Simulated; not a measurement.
Values are calculated unless marked as measured or tabulated.
The plutonium ion Pu33+, configuration [Kr] 4d10 4f14 5s1. Level of theory: Dirac Kohn-Sham, relativistic LDA (MacDonald-Vosko exchange, VWN5 correlation), spin-unpolarised, spherical densities, finite nucleus; Fermi nuclear charge, rms radius 5.8948 fm (a radial shooting solver on a logarithmic mesh with Libxc functionals).

Normalised radial functions P(r) = r R(r) (large component), r in bohr:

r            4p1/2   4f7/2    5s1/2
0.0008982   0.0536  0.0000   0.1680
0.00117     0.0680  0.0000   0.1974
0.001523    0.0869  0.0000   0.2293
0.001967    0.1110  0.0000   0.2616
0.002562    0.1437  0.0000   0.2940
0.003309    0.1859  0.0000   0.3208
0.004309    0.2433  0.0000   0.3382
0.00561     0.3185  0.0000   0.3370
0.007247    0.4116  0.0001   0.3082
0.009437    0.5288  0.0003   0.2387
0.01229     0.6618  0.0008   0.1197
0.01587     0.7892  0.0021  -0.0433
0.02067     0.8825  0.0054  -0.2424
0.02691     0.8769  0.0133  -0.4246
0.03477     0.7033  0.0310  -0.5085
0.04527     0.2911  0.0708  -0.4082
0.05848    -0.3132  0.1494  -0.0881
0.07614    -0.9625  0.3012   0.3786
0.09915    -1.2714  0.5569   0.7016
0.1281     -0.8897  0.9150   0.5488
0.1668      0.2257  1.3504  -0.1507
0.2172      1.5040  1.7178  -0.8889
0.2805      2.1095  1.8365  -0.8730
0.3653      1.7733  1.6121   0.1231
0.4756      0.9515  1.1124   1.2998
0.6144      0.3270  0.5800   1.6059
0.8         0.0609  0.1989   1.0075
1.033       0.0059  0.0422   0.3435
1.346       0.0002  0.0042   0.0540
1.752       0.0000  0.0002   0.0034

4p1/2: eigenvalue -2284.6 eV, 2 radial nodes at r = 0.0516, 0.159 bohr, <r> = 0.304 bohr, 90 % of the charge inside 0.441 bohr. 4f7/2: eigenvalue -1354.9 eV, 0 radial nodes, <r> = 0.328 bohr, 90 % of the charge inside 0.501 bohr. 5s1/2: eigenvalue -1195.1 eV, 4 radial nodes at r = 0.0149, 0.0616, 0.159, 0.356 bohr, <r> = 0.585 bohr, 90 % of the charge inside 0.814 bohr.

Time and hardware: the run behind this took 0.13 s on one thread (processor not recorded).
